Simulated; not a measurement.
Reactions of CH₅BClFOSi, SMILES `OCB(F)[SiH2]Cl`.

Computed with an electronic-structure code on PBE0-D4/def2-TZVP structures; ΔE is electronic, products minus reactants. CBS: MP2 limit from def2 TZ/QZ plus the TZ coupled-cluster correction, frozen cores. This one scheme is used for every species. DFT in def2-TZVPP. B3LYP here is the variant with VWN-RPA as its local correlation; programs differ in this. For Br outer-core shells are correlated without core-valence functions, which leaves a few kJ/mol of doubt a bond. Scalar relativity is left out up to krypton. Each species was taken in one conformer, which may not be the lowest.

```csv
reaction,PBE-D4 (kcal/mol),B3LYP-D4 (kcal/mol)
`OCB(F)[SiH2]Cl` + HBr → `OCB(F)Br` + `[SiH3]Cl`,-24.2,-25.0
`OCB(F)[SiH2]Cl` + `BC` → `CBCO` + `FB[SiH2]Cl`,0.7,1.2
`OCB(F)[SiH2]Cl` + `O[SiH3]` → `OCB(F)O[SiH3]` + `[SiH3]Cl`,-38.0,-42.8
`OCB(F)[SiH2]Cl` + H₂ → `OCBF` + `[SiH3]Cl`,-7.2,-10.0
`OCB(F)[SiH2]Cl` + `CCSS` → `CCS[SiH2]Cl` + `OCB(F)S`,-42.0,-43.1
`OCB(F)[SiH2]Cl` → `OCBF` + `[SiH]Cl`,41.7,39.1
`OCB(F)[SiH2]Cl` + `O[SiH2]F` → `O[SiH](F)[SiH2]Cl` + `OCBF`,-4.4,-3.5
`OCB(F)[SiH2]Cl` + H–F → `F[SiH2]Cl` + `OCBF`,-34.5,-39.2
`OCB(F)[SiH2]Cl` + H₂S → `OCB(F)S` + `[SiH3]Cl`,-22.1,-22.7
`OCB(F)[SiH2]Cl` + `BO` → `BOCO` + `FB[SiH2]Cl`,14.2,13.1
```

Q: Give the CCSD(T)/CBS values in the same order. (Best estimate.)

A: the program gave: -26.6, 0.7, -42.8, -10.8, -45.2, 40.3, -3.2, -39.2, -23.5, 13.4 kcal/mol.

Largest T1 diagnostic: 0.014, for `BO`.

Wall-clock times of runs on species here (2 to 12 atoms): PBE-D4/def2-TZVPP single point (22 runs), 0.1 to 3.8 s each; PBE0-D4/def2-TZVP vibrational analysis (18 runs), 0.15 s to 3.3 min each. They ran on 2 to 4 threads of various AMD EPYC, Arm Neoverse and Intel Xeon processors (where recorded). Some hosts were shared with other jobs. The program was a development build.
